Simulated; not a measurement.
In(NH3)Me3 (C₃H₁₂InN). Total charge 0; singlet. Geometry PBE0-D4/def2-SVP; atoms count from 1.

```xyz
17

C    -0.5075   -0.8527    2.0503
C    -1.7721    1.1121   -0.9032
C     1.8618    1.3085    0.0726
In   -0.0926    0.3476    0.2702
N     0.4069   -1.5285   -1.1896
H     0.5672   -1.2221   -2.1484
H    -0.3575   -2.2024   -1.2082
H     1.2434   -2.0241   -0.8838
H    -0.7608   -0.2017    2.9022
H     0.3663   -1.4547    2.3465
H    -1.3605   -1.5316    1.8918
H    -2.2097    1.9976   -0.4153
H    -2.5732    0.3621   -0.9999
H    -1.4566    1.4169   -1.9137
H     2.0747    1.5824   -0.9730
H     2.6728    0.6560    0.4336
H     1.8972    2.2348    0.6677
```

In the def2 sets In takes a core potential; there is no spin–orbit coupling.

Question: Estimate the Mulliken populations from the PBE0/def2-TZVP orbitals of the program.

Answer: 
```json
{"atom": "C1", "charge (e)": "-0.73"}
{"atom": "C2", "charge (e)": "-0.73"}
{"atom": "C3", "charge (e)": "-0.73"}
{"atom": "In4", "charge (e)": "0.93"}
{"atom": "N5", "charge (e)": "-0.70"}
{"atom": "H6", "charge (e)": "0.28"}
{"atom": "H7", "charge (e)": "0.28"}
{"atom": "H8", "charge (e)": "0.28"}
{"atom": "H9", "charge (e)": "0.13"}
{"atom": "H10", "charge (e)": "0.12"}
{"atom": "H11", "charge (e)": "0.12"}
{"atom": "H12", "charge (e)": "0.13"}
{"atom": "H13", "charge (e)": "0.12"}
{"atom": "H14", "charge (e)": "0.12"}
{"atom": "H15", "charge (e)": "0.12"}
{"atom": "H16", "charge (e)": "0.12"}
{"atom": "H17", "charge (e)": "0.13"}
```
Mulliken values and Mayer orders depend strongly on the basis.

Question: And the Mayer bond orders between bonded heavy atoms (over 0.3)?

Answer: C1–In4 0.83 (2.19 Å); C2–In4 0.83 (2.19 Å); C3–In4 0.83 (2.19 Å).
